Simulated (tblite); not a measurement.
C7H10N2.
Structure used (GFN2-xTB), in Å, numbered top down from 1:
```xyz
19
C7H10N2 angstrom
C      2.257   -0.210   -0.379
C      1.006   -0.854    0.212
C     -0.098    0.145    0.571
C     -1.255   -0.561    1.275
C     -0.614    0.880   -0.694
C     -1.174   -0.049   -1.654
N     -1.608   -0.789   -2.407
C     -1.629    1.854   -0.348
N     -2.422    2.624   -0.062
H      2.617    0.593    0.261
H      3.045   -0.953   -0.470
H      2.072    0.191   -1.374
H      0.610   -1.594   -0.488
H      1.284   -1.381    1.127
H      0.316    0.908    1.242
H     -2.041    0.147    1.534
H     -0.906   -1.033    2.190
H     -1.682   -1.329    0.632
H      0.213    1.418   -1.176
```

Computed with GFN2-xTB (tblite): harmonic, unscaled wavenumbers at the GFN2-xTB geometry, gas phase. Against measured fundamentals such values can be off by several per cent, at times by over 20. One conformer, not necessarily the lowest.

Harmonic wavenumbers (cm⁻¹): 40.6, 88.8, 122.9, 138.1, 157.8, 212.8, 236.6, 246.1, 335.3, 379.1, 381.9, 443.8, 497.4, 566.6, 618.7, 796.5, 849.3, 904.4, 976.9, 997.6, 1024.1, 1045.6, 1081.3, 1096.9, 1136.3, 1173.7, 1201.4, 1211.1, 1260.7, 1294.4, 1323.3, 1358.2, 1420.2, 1424.0, 1486.7, 1497.2, 1499.0, 1500.7, 1516.4, 2399.7, 2420.7, 2906.8, 2927.1, 2975.8, 2988.4, 3026.1, 3028.1, 3030.0, 3034.7, 3045.4, 3049.1.

A = 2049, B = 1220, C = 1053 MHz; mass 122.084 u (most abundant isotopes); point group C1, symmetry number 1.

**Question.** Zero-point energy?

**Answer.** Half the sum of the wavenumbers: 34187 cm⁻¹ = 408.97 kJ/mol.

**Question.** What is S at 500 K and 1 bar for an ideal gas of classical rigid rotors and harmonic oscillators?

**Answer.** Translation 179.52, rotation 128.59, vibration 208.89: S = 517.0 J/(mol K).

**Question.** And Cp and H(500 K) − H(0)?

**Answer.** Cp = 231.62 J/(mol K), of which vibrations give 198.36 (their classical limit is 51 R = 424.0); H(500 K) − H(0) = 69.47 kJ/mol without the zero-point energy, 52.84 from vibrations.

**Question.** Blend soft modes into free rotors: weight 1/[1 + (100 cm⁻¹/ν̃)⁴] for the oscillator and the rest for a rotor with moment μB/(μ + B), μ = h/(8π²ν), B = 10⁻⁴⁴ kg m². What vibrational entropy results?

**Answer.** 195.28 J/(mol K) in place of 208.89, which changes −T·S at 500 K by +6.80 kJ/mol.

**Question.** Which modes carry the vibrational entropy at 500 K?

**Answer.** 40.6 cm⁻¹: 26.17; 88.8 cm⁻¹: 19.68; 122.9 cm⁻¹: 17.00; 138.1 cm⁻¹: 16.04; 157.8 cm⁻¹: 14.95; 212.8 cm⁻¹: 12.52 J/(mol K); the other 45 give 102.52 together.

**Question.** What must be added to the electronic energy to get the Gibbs energy at 500 K and 1 bar?

**Answer.** ZPE + [H(500 K) − H(0)] − T·S = 408.97 + 69.47 − 258.50 = 219.94 kJ/mol.

**Question.** How do the functions run with temperature in this model?

**Answer.** 
```tsv
T (K)	S (J/(mol K))	Cp (J/(mol K))	H − H(0) (kJ/mol)	G − H(0) (kJ/mol)	ln q(vib)
50	244.2	54.8	2.08	-10.13	0.52
100	290.9	82.1	5.53	-23.56	1.72
298.15	416.8	159.6	29.72	-94.55	7.15
373.15	455.7	188.1	42.76	-127.29	9.14
750	623.9	295.5	135.90	-332.00	18.56
1000	715.2	338.7	215.51	-499.67	24.27
```

q(vib) and H(0) count from the zero-point level.

Hindered rotation and anharmonicity are outside this model. Other conformers, if any are populated, would add a mixing term that is left out. The structure is chiral; the term R ln 2 for an equal mix with its mirror image is left out.

Cost: the GFN2-xTB harmonic vibrations run behind this (19 atoms in its input) took 0.68 s of wall time on one thread of Arm Neoverse V1. The host was shared with other jobs, which can slow a run.
